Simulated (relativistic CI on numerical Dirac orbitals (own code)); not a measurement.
**Slater and spin-orbit integrals, U83+**

Method of calculation: Dirac-Coulomb-Breit CI, KLI orbitals optimised for each configuration, a model potential for QED, unscaled Slater integrals (own radial code, finite nucleus).

Slater integrals F^k, G^k are unscaled and averaged over j, outside the closed core 1s2; ζ comes from projecting the Hamiltonian with its Breit term on Σ l·s of the shell.

- 2s²2p⁵: ζ(2p) = 2.105e+07 cm⁻¹; <r>(2p) = 0.05133, <r^2>(2p) = 0.003255 (bohr units).
- 2s²2p⁴3s: F^2(2p,2p) = 1.7977e+06, ζ(2p) = 2.1243e+07, G^1(2p,3s) = 203580 cm⁻¹; <r>(2p) = 0.05111, <r^2>(2p) = 0.003228, <r>(3s) = 0.134, <r^2>(3s) = 0.02067 (bohr units).
- 2s²2p⁴3p: F^2(2p,2p) = 1.797e+06, ζ(2p) = 2.1244e+07, F^2(2p,3p) = 523300, G^0(2p,3p) = 219430, G^2(2p,3p) = 231460, ζ(3p) = 6.0161e+06 cm⁻¹; <r>(2p) = 0.05113, <r^2>(2p) = 0.00323, <r>(3p) = 0.1337, <r^2>(3p) = 0.02086 (bohr units).

Averages of the first 10 configurations, taken without configuration mixing, which lowers the lowest level and can move excited configurations by several eV; other configurations of the list can lie among them:

```csv
Configuration,Parity,States,Average energy above the lowest level (eV)
2s²2p⁵,odd,6,1306.6
2s2p⁶,even,2,4603.9
2s²2p⁴3s,even,30,15695.3
2s²2p⁴3p,odd,90,16639.4
2p⁶3s,even,2,22294.3
2s²2p⁴3d,even,150,17352.6
2p⁶3p,odd,6,23220.2
2p⁶3d,even,10,23934.1
2s2p⁵3s,odd,24,18953.2
2s2p⁵3p,even,72,19888.2
```

Cost: the run behind this needed 0.5 s of wall time on one thread (processor not recorded).
